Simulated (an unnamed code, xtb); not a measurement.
Molecule: chloro(dimethyl)borane, C₂H₆BCl, charge 0, multiplicity 1. SMILES: CB(C)Cl

Atoms: C1, B2, C3, Cl4, H5, H6, H7, H8, H9, H10. Bonds: C1-B2, C1-H5, C1-H6, C1-H7, B2-C3, B2-Cl4, C3-H8, C3-H9, C3-H10.

Optimised bond lengths (Å) and angles (degrees) at several levels: GFN-FF with xtb; GFN2-xTB with xtb; SVWN5/def2-TZVP with the unnamed code; PBE/def2-TZVP with the unnamed code; MP2/def2-TZVP with the unnamed code.

```csv
coordinate,GFN-FF,GFN2-xTB,SVWN5/def2-TZVP,PBE/def2-TZVP,MP2/def2-TZVP
C1-B2,1.557,1.580,1.544,1.564,1.562
C1-H5,1.086,1.087,1.102,1.100,1.091
C1-H6,1.086,1.087,1.100,1.098,1.089
C1-H7,1.086,1.091,1.109,1.107,1.098
B2-C3,1.557,1.580,1.544,1.564,1.562
B2-Cl4,1.744,1.713,1.761,1.782,1.768
B2-C1-H5,109.9,112.6,112.9,112.6,112.4
B2-C1-H6,108.8,113.3,114.3,114.2,114.0
B2-C1-H7,110.7,109.2,106.8,107.3,106.6
H5-C1-H6,109.1,108.4,110.2,109.8,110.0
H5-C1-H7,109.2,106.4,105.7,105.9,106.4
```
